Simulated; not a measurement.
Results of a calculation; reference values are marked as such.
All-electron atom: Nb V in [Kr] 4d0.75 4f0.25 (fractional occupations, a model configuration). Code: a radial shooting solver on a logarithmic mesh with Libxc functionals. Model: scalar-relativistic Kohn-Sham, BLYP, spin-unpolarised, spherical densities, point nucleus.

Normalised radial functions P(r) = r R(r), r in bohr:

r	3s	4d	5p
0.003852	0.2548	0.0000	0.0023
0.005138	0.3166	0.0001	0.0039
0.006853	0.3854	0.0002	0.0065
0.00914	0.4558	0.0004	0.0108
0.01219	0.5169	0.0008	0.0176
0.01626	0.5507	0.0018	0.0283
0.02151	0.5319	0.0039	0.0437
0.02869	0.4274	0.0083	0.0659
0.03827	0.2074	0.0173	0.0944
0.05104	-0.1323	0.0347	0.1256
0.06808	-0.5375	0.0663	0.1500
0.0908	-0.8663	0.1191	0.1506
0.1201	-0.9096	0.1949	0.1082
0.1602	-0.4942	0.2920	0.0094
0.2137	0.3476	0.3821	-0.1246
0.285	1.2474	0.4136	-0.2271
0.3802	1.6913	0.3257	-0.2086
0.5071	1.4611	0.0868	-0.0296
0.6763	0.8472	-0.2664	0.2309
0.8948	0.3297	-0.6140	0.3857
1.193	0.0754	-0.8327	0.2735
1.592	0.0091	-0.8139	-0.1124
2.123	0.0005	-0.5930	-0.5363
2.832	0.0000	-0.3109	-0.6947
3.777	0.0000	-0.1059	-0.5021
4.997	0.0000	-0.0216	-0.2125
6.665	0.0000	-0.0020	-0.0451
8.89	0.0000	-0.0001	-0.0041

3s: eigenvalue -487.23 eV, 2 radial nodes at r = 0.0461, 0.192 bohr, <r> = 0.443 bohr, 90 % of the charge inside 0.655 bohr. 4d: eigenvalue -44.378 eV, 1 radial node at r = 0.548 bohr, <r> = 1.60 bohr, 90 % of the charge inside 2.44 bohr. 5p (empty): eigenvalue -29.435 eV, 3 radial nodes at r = 0.164, 0.525, 1.48 bohr, <r> = 2.94 bohr, 90 % of the charge inside 4.18 bohr.

Timing: the calculation behind this took 0.17 s of wall time on one thread (processor not recorded).
